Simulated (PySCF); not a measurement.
Al(Cl)2(Me)(OH2) (CH5AlCl2O), SMILES O.[CH3][Al]([Cl])[Cl] (of its parts, which are bonded in the computed structure), neutral, multiplicity 1.

The structure is a stationary point at ωB97X-D3(BJ)/def2-SVP. The structure was generated by enumeration; whether it is a known compound was not checked.

Calculation: PBE/def2-TZVP (PySCF).

Symmetry labels are those of the subgroup Cs that the program uses (full group Cs).

Question: List the valence orbital energies around the gap with their symmetry. (The exact figures need the calculation; the answer reports its results.)

Answer: 
| orbital | symmetry | energy (eV) |
|---|---|---|
| HOMO−7 | A" | -9.55 |
| HOMO−6 | A' | -9.36 |
| HOMO−5 | A" | -8.60 |
| HOMO−4 | A' | -7.96 |
| HOMO−3 | A' | -7.67 |
| HOMO−2 | A" | -7.50 |
| HOMO−1 | A" | -7.20 |
| HOMO | A' | -6.93 |
| LUMO | A' | -1.31 |
| LUMO+1 | A' | -0.05 |
| LUMO+2 | A" | 0.65 |
| LUMO+3 | A' | 0.85 |
